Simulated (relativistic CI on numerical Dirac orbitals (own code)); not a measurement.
Radial Dirac CI calculation of Lu24+.

Command:

```sh
python run_levels.py task.json out
```

Input:

```
atom Lu  Z=71  charge=24  electrons=47
nucleus A=175  rms_radius_fm=5.3700
hamiltonian dirac-coulomb  breit=on  qed=on  c_scale=1
orbitals kli  potential=per-configuration
slater_scale 0.5
correlation none
mixing on
grid step=0.0125 r_max=8
scf mixing=0.4 start=green max_iterations=150 tolerance=2e-08 node_fill=0.05
configurations
  [Kr] 4d10 4f
  [Kr] 4d10 5s
end
```

Output:

```
SCF 1: [Kr] 4d10 4f
 iter      energy (Ha)   residual   last orbital (Ha)
    1    -14134.378570   6.39e+00    -52.93008
    2    -14282.868802   3.28e+00    -37.96030
    3    -14332.151967   2.59e-01    -26.12475
    4    -14332.473640   1.54e-01    -26.68859
    5    -14332.560978   1.22e-02    -26.12084
    6    -14332.561309   4.92e-04    -26.08248
    7    -14332.561338   3.39e-04    -26.07849
    8    -14332.561354   1.52e-06    -26.07982
    9    -14332.561354   2.04e-06    -26.07982
   10    -14332.561354   3.45e-09    -26.07982
SCF 2: [Kr] 4d10 5s
 iter      energy (Ha)   residual   last orbital (Ha)
    1    -14140.060564   6.34e+00    -34.22012
    2    -14281.022886   3.26e+00    -28.07028
    3    -14328.626777   2.42e-01    -22.74164
    4    -14328.868453   1.45e-01    -22.78763
    5    -14328.944490   1.11e-02    -22.47774
    6    -14328.944905   4.03e-04    -22.46513
    7    -14328.944931   3.00e-04    -22.46259
    8    -14328.944940   5.29e-06    -22.46296
    9    -14328.944940   2.42e-06    -22.46295
   10    -14328.944940   1.47e-08    -22.46295
orbital energies (Ha): 3d5/2 -86.1861  4s -44.4557  4p1/2 -41.1442  4p3/2 -38.8365  4d3/2 -33.3655  4d5/2 -32.8997  4f5/2 -26.1911  4f7/2 -26.0798
configuration averages (Ha): Dirac-Coulomb, Breit, QED
  4f                          -14332.561354   14.843304   10.049914
  5s                          -14328.944940   14.860726   10.063218
levels: no., configuration, term, J, E (cm-1), weight
   1 4f                     2F*  5/2              0.0  1.00
   2 4f                     2F*  7/2          21407.3  1.00
   3 5s                     2S   1/2         812685.0  1.00
lowest total energy -14307.723873 Ha
end: converged
```

Against the reference input this run has: Slater scale 0.5. The reference run ends at -14307.723873 Ha with Breit and QED terms. The change (Slater scale 0.5) leaves the energy and the levels as they were.

Run time about 0.12 s of CPU on one thread of Neoverse-V1 (shared host).
